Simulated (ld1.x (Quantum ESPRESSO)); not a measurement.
Building the TM potential for Co (PBE, scalar-relativistic).

Co, norm-conserving Troullier–Martins (Kleinman–Bylander form), made with ld1.x (Quantum ESPRESSO) 7.5 (PBE, scalar-relativistic). Core [Ar], reference 3d7 4s0.5 4p0 (charge +1.5). Waves: 4p (bound, empty): rc 2.85 bohr; 3d (bound): rc 1.15 bohr; 4s (bound): rc 1.95 bohr. Local part: the s channel. Core correction: a·sin(br)/r model core inside 0.80 bohr.

All-electron outer shells of the reference configuration (PBE, scalar-relativistic, ld1.x):

| shell | level (eV) | outermost node (bohr) | outermost maximum (bohr) |
| --- | --- | --- | --- |
| 3p | -79.44 | 0.28 | 0.68 |
| 3d | -21.86 | – | 0.66 |
| 4s | -16.75 | 0.95 | 2.15 |
| 4p | -10.99 | 1.04 | 2.63 |

(1) Is a potential produced?

Answers

(1) No. ld1.x (Quantum ESPRESSO) 7.5 stopped with "run_pseudo: Errors in PS-KS equation": the pseudo-atom solver did not find the valence states with the expected number of nodes, which is the usual sign of a ghost state.

Run time: the calculation behind this lasted 0.35 s of wall time on one thread (processor not recorded).
